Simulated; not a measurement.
An input meant for the cluster LaO₃H₃ (charge 0, singlet).

```yaml
crystal:
  periodic: [false, false, false]
  atoms:
    - {symbol: La, position_ang: [-0.185511, 0.321187, 0.622450]}
    - {symbol: O, position_ang: [1.405413, 0.193390, -1.026750]}
    - {symbol: O, position_ang: [1.974687, -0.762816, -0.046612]}
    - {symbol: O, position_ang: [-2.186448, -0.130394, -0.065962]}
    - {symbol: H, position_ang: [-0.133825, 2.236519, 1.649579]}
    - {symbol: H, position_ang: [-3.008436, -0.318632, -0.526283]}
    - {symbol: H, position_ang: [2.134121, -1.539263, -0.606432]}
basis:
  gaussian: {orbitals: def2-mTZVP}
magnetization: {spin_polarized: true, initial_magnetization: 3}
hamiltonian: {xc: {name: r2SCAN0}, pseudopotentials: {relativity: none}}
scf: {omitted_lower_state_checks: [starts]}
output: {forces: true}
```

```sh
$ dft run in.yaml --threads 4 --pin off --events-out ev --progress --plain --max-ram 3916MiB
```

Shortened log:

```
Error: a molecule whose nuclei and cores have a total charge of 38 cannot have a net charge of 0 together with 3 unpaired electrons
```

Problem. Something in this input is off. What?

Solution. The number of unpaired electrons doesn't fit the electron count. The program refused the input.

Timing: the run behind this (7 atoms in its input) lasted 0.05 s of wall time on 4 threads of Arm Neoverse V2. The host was shared, and the program was a development build.
